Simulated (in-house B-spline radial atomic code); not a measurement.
Whole-atom quantities along the 49-electron series, configuration [Kr] 4d10 4f3. Breit and QED terms are first order and not part of the total energy; the density at the nucleus is averaged over the nuclear charge. Computed with an all-electron radial atomic-structure program (B-spline basis): Dirac-Hartree-Fock, average of the configuration, finite nuclei.

For ions that NIST doesn't list, the configuration is carried over from the isoelectronic series.

```tsv
ion	Z	E/Z² (Eh)	Σ<r²> (bohr²)	n(0)/Z³ (bohr⁻³)	Lamb diamagnetic shielding (ppm)	repulsion over attraction	Breit energy (eV)	self-energy (eV)	vacuum polarisation (eV)	Dirac less non-relativistic energy (Eh)
Rn37+	86	-3.087	3.5441	5.2696	11451.5	0.098723	772.26	692.69	-148.85	-1732.7
Fr38+	87	-3.1024	3.4204	5.5181	11659.8	0.097461	804.36	726.66	-158.57	-1828.99
Ra39+	88	-3.1179	3.3028	5.77	11871.1	0.096214	837.49	762.15	-168.9	-1929.72
Ac40+	89	-3.1334	3.1911	6.0795	12086.3	0.094977	871.68	799.24	-179.98	-2035.36
Th41+	90	-3.1489	3.0847	6.3115	12304.1	0.093761	906.9	837.95	-191.53	-2145.31
Pa42+	91	-3.1646	2.9834	6.6804	12526.8	0.092549	943.31	878.45	-204.16	-2261.06
U43+	92	-3.1802	2.8868	6.9114	12751.9	0.091361	980.75	920.74	-217.15	-2381.1
Np44+	93	-3.196	2.7946	7.3466	12982.9	0.090171	1019.5	965.05	-231.54	-2507.85
Pu45+	94	-3.2118	2.7066	7.6091	13216.2	0.089006	1059.32	1011.37	-246.26	-2639.03
Am46+	95	-3.2277	2.6225	7.9978	13455	0.087845	1100.48	1059.85	-262.29	-2776.9
Cm47+	96	-3.2439	2.5421	8.5014	13699.5	0.086688	1142.99	1110.57	-279.68	-2921.66
Bk48+	97	-3.2601	2.4651	8.9586	13948.2	0.085545	1186.79	1163.56	-297.99	-3072.42
Cf49+	98	-3.2764	2.3914	9.4166	14201.7	0.084414	1231.94	1218.91	-317.42	-3229.77
Es50+	99	-3.2929	2.3207	9.9275	14461	0.083291	1278.53	1276.76	-338.25	-3394.39
Fm51+	100	-3.3095	2.253	10.439	14725.6	0.082177	1326.57	1337.25	-360.36	-3566.16
Md52+	101	-3.3263	2.1879	11.019	14996.7	0.08107	1376.16	1400.59	-384.14	-3745.92
No53+	102	-3.3434	2.1255	11.638	15274.2	0.079969	1427.33	1466.94	-409.56	-3933.78
Lr54+	103	-3.3605	2.0655	12.238	15557.5	0.07888	1480.08	1536.5	-436.47	-4129.58
Rf55+	104	-3.3779	2.0079	12.942	15848.8	0.077793	1534.6	1609.56	-465.56	-4334.71
Db56+	105	-3.3956	1.9524	13.696	16147.6	0.076711	1590.88	1686.42	-496.71	-4549.09
Sg57+	106	-3.4135	1.8991	14.504	16454.3	0.075635	1649	1767.37	-530.1	-4773.15
```

(1) With what power of Z does the column «self-energy (eV)» change over this range?

## Answers

(1) A fit of the logarithm of its size against log Z from Z = 86 to 106 has slope 4.47. One-loop self-energy scales as Z⁴F(Zα), where F varies slowly.

Run times: 42 timed runs behind this took 0.05 to 1.9 s of wall time each (median 0.34 s), on one thread (processor not recorded).
